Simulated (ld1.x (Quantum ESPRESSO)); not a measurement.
**Scattering properties, TM potential for lanthanum**

La (Z = 57), norm-conserving Troullier–Martins (Kleinman–Bylander form), made with ld1.x (Quantum ESPRESSO) 7.5 (LDA (PZ), scalar-relativistic). Core [Xe], reference 4f0 5d1 6s0 6p0 (charge +2). Waves: 6p (bound, empty): rc 3.68 bohr; 5d (bound): rc 3.84 bohr; 4f (bound, empty): rc 1.26 bohr; 6s (bound, empty): rc 3.14 bohr. Local part: the s channel. Core correction: a·sin(br)/r model core inside 1.15 bohr.

The phase is arctan(r·u′/u) with u = r·R(r), unwrapped; energies in Ry, scanned from -3 to 5 Ry. A pole is an energy at which the radial function vanishes at the test radius. The pseudo phase is shifted by a multiple of π to meet the all-electron one at the reference energy, and phase errors are pseudo minus all-electron; the curves can meet again beyond the range given. Levels narrower than the energy grid can be missing from the lists of poles.

| channel | radius (bohr) | reference energy (Ry) | poles, all-electron | poles, pseudo | unbroken range about the reference energy with phases within 0.05 rad | phase error 1 Ry above the reference energy (rad) |
| --- | --- | --- | --- | --- | --- | --- |
| s | 4.16 | -1.01 | -0.32, 3.40 | -0.38, 1.19, 4.23 | below 0.0 | -0.054 |
| p | 4.16 | -0.73 | -2.56, 0.35, 4.26 | 0.20, 3.40 | -2.4 to 0.5 | -0.037 |
| d | 4.16 | -1.09 | -0.94, 1.65 | -0.93, 2.28 | below -0.3 | +0.105 |
| f | 4.16 | -1.27 | -1.27, 0.73, 3.60 | -1.27, 1.70 | below -0.7 | +0.362 |

Phases in the s channel:

```json
{"E (Ry)": "-3.00", "all-electron": "1.388", "pseudo": "1.385"}
{"E (Ry)": "-2.52", "all-electron": "1.353", "pseudo": "1.350"}
{"E (Ry)": "-2.04", "all-electron": "1.288", "pseudo": "1.284"}
{"E (Ry)": "-1.56", "all-electron": "1.098", "pseudo": "1.091"}
{"E (Ry)": "-1.08", "all-electron": "-0.544", "pseudo": "-0.545"}
{"E (Ry)": "-0.60", "all-electron": "-1.466", "pseudo": "-1.475"}
{"E (Ry)": "-0.12", "all-electron": "-1.621", "pseudo": "-1.658"}
{"E (Ry)": "0.36", "all-electron": "-1.727", "pseudo": "-2.028"}
{"E (Ry)": "0.84", "all-electron": "-1.909", "pseudo": "-4.558"}
{"E (Ry)": "1.32", "all-electron": "-2.965", "pseudo": "-4.745"}
{"E (Ry)": "1.80", "all-electron": "-4.372", "pseudo": "-4.866"}
{"E (Ry)": "2.28", "all-electron": "-4.576", "pseudo": "-5.218"}
{"E (Ry)": "2.76", "all-electron": "-4.653", "pseudo": "-7.379"}
{"E (Ry)": "3.24", "all-electron": "-4.700", "pseudo": "-7.712"}
{"E (Ry)": "3.72", "all-electron": "-4.736", "pseudo": "-7.801"}
{"E (Ry)": "4.20", "all-electron": "-4.773", "pseudo": "-7.852"}
{"E (Ry)": "4.68", "all-electron": "-4.822", "pseudo": "-7.896"}
```

The calculation behind this took 2.6 s of wall time on one thread (processor not recorded).
